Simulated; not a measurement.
A nudged elastic band was laid between two geometries of C2H5BrGe (9 atoms, charge 0, multiplicity 1).

Computed with RKS PBE-D4/def2-SVP.

* movable images: 7
* climbing image: yes
* spring: 5.0 eV/Å²
* optimiser: quadratic models (default)
* start path: through a guess of the saddle point
* force threshold: 0.03 eV/Å
* iteration limit: 60
* end points: relaxed

Image 0:

```xyz
9
Properties=species:S:1:pos:R:3
Ge -1.280 0.416 0.010
C 0.283 -0.745 -0.185
C 1.558 -0.379 0.020
Br 2.079 1.372 0.547
H -2.538 -0.425 -0.331
H -1.384 0.938 1.465
H -1.182 1.619 -0.961
H 0.123 -1.795 -0.489
H 2.428 -1.046 -0.094
```

Image 8:

```xyz
9
Properties=species:S:1:pos:R:3
Ge -1.180 0.667 0.086
C 1.090 -1.190 -0.237
C 0.684 0.056 0.065
Br 1.963 1.407 0.527
H -2.078 -0.525 -0.339
H -1.544 1.137 1.516
H -1.339 1.848 -0.901
H 0.342 -1.956 -0.500
H 2.150 -1.490 -0.234
```

Task: Which bonds break or form, and what moves?

Result: Bonds broken: Ge1–C2, C3–H9. Bonds formed: Ge1–C3, C2–H9.

Task: What energy profile does the band end with?

Result: It converged. The highest image is number 5 of 0 to 8, 77.6 kcal/mol above the first end and 77.3 kcal/mol above the last; the last end lies 0.3 kcal/mol above the first. Neighbouring images differ by up to 1.8 eV, so the band resolves the path poorly. A vibrational analysis at the climbing image gives one clearly imaginary mode, 375i cm⁻¹: a first-order saddle point. The orbitals stay closed-shell, which can raise the energy where a bond breaks towards radicals; this wasn't checked here.

| image | path coordinate (Å) | energy (kcal/mol) | Ge1–C2 (Å) | C3–H9 (Å) | Ge1–C3 (Å) |
| --- | --- | --- | --- | --- | --- |
| 0 | 0.00 | 0.0 | 1.96 | 1.10 | 2.95 |
| 1 | 0.75 | 3.1 | 1.95 | 1.10 | 2.89 |
| 2 | 1.51 | 18.3 | 1.95 | 1.09 | 2.72 |
| 3 | 2.26 | 46.3 | 2.08 | 1.10 | 2.40 |
| 4 | 3.01 | 67.8 | 2.62 | 1.11 | 2.11 |
| 5 | 3.76 | 77.6 | 3.10 | 1.16 | 2.01 |
| 6 | 4.52 | 50.1 | 2.96 | 1.71 | 1.94 |
| 7 | 5.28 | 8.3 | 2.90 | 2.08 | 1.94 |
| 8 | 6.04 | 0.3 | 2.95 | 2.15 | 1.96 |

Task: What is the geometry of the highest image?

Result: 
```xyz
9
Properties=species:S:1:pos:R:3:forces:R:3
Ge -1.010 0.654 -0.050 0.00 0.00 0.00
C 1.129 -1.546 0.377 0.01 -0.01 0.01
C 0.794 -0.216 0.127 0.00 0.02 0.00
Br 2.062 1.232 0.756 0.00 0.00 0.00
H -1.963 -0.406 -0.669 0.00 0.00 0.00
H -1.457 1.032 1.379 0.00 0.00 0.00
H -0.901 1.901 -0.956 0.00 0.00 0.00
H 0.296 -2.172 -0.043 0.00 0.00 -0.01
H 1.137 -0.525 -0.938 0.00 0.00 0.00
```

Run time: 3 min on 2 threads of AMD EPYC 9R45 (Zen 5), on a shared host, peak memory 0.19 GiB.
